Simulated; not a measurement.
A geometry optimisation was started from the structure below. C2H7Si (intended: SMILES [CH2][SiH2]C), torsions set: C1-Si2-C3-H8 = 0 deg, H4-C1-Si2-C3 = 90 deg.

```xyz
10

C      1.3425     0.9840    -0.3970
Si    -0.0811    -0.1415    -0.7292
C     -0.9058    -0.6021     0.9227
H      2.3376     0.6216    -0.2185
H      1.2468     2.0540    -0.3686
H     -1.0872     0.5200    -1.5797
H      0.3852    -1.3490    -1.4261
H     -0.4007    -0.1280     1.7610
H     -0.8914    -1.6765     1.0897
H     -1.9461    -0.2827     0.9459
```
Charge 0, spin multiplicity 2.

**Question.** Does this structure survive relaxation with PBE0/def2-TZVP, unrestricted, and what comes out?

**Answer.** After 27 energy evaluations the energy has fallen by 2.17 kcal/mol and the intended bonds are there. The end point (C1): probably a shallow saddle point (35i cm⁻¹; another run reaches a lower structure with the same bonds). The set torsions now read -60, 82°.

Final geometry:
Bond lengths (Å): C1–Si2 1.844, C1–H4 1.086, C1–H5 1.086, Si2–C3 1.877, Si2–H6 1.490, Si2–H7 1.491, C3–H8 1.092, C3–H9 1.093, C3–H10 1.092; angles (°): Si2–C1–H4 122.6, Si2–C1–H5 122.9, H4–C1–H5 114.4, C1–Si2–C3 112.4, C1–Si2–H6 109.0, C1–Si2–H7 109.1, C3–Si2–H6 109.2, C3–Si2–H7 108.7, H6–Si2–H7 108.3, Si2–C3–H8 110.9, Si2–C3–H9 110.3, Si2–C3–H10 111.0, H8–C3–H9 108.2, H8–C3–H10 108.2, H9–C3–H10 108.3.

At the end point <S²> = 0.75. Bonds are judged by distance (1.2 times the sum of covalent radii, 1.32 for bridging hydrogen, 1.5 where pieces are held stiffly; atoms across a flat four-ring of two O, N, S or halogen bridges, and doubly bridged s-block atoms, are not joined).
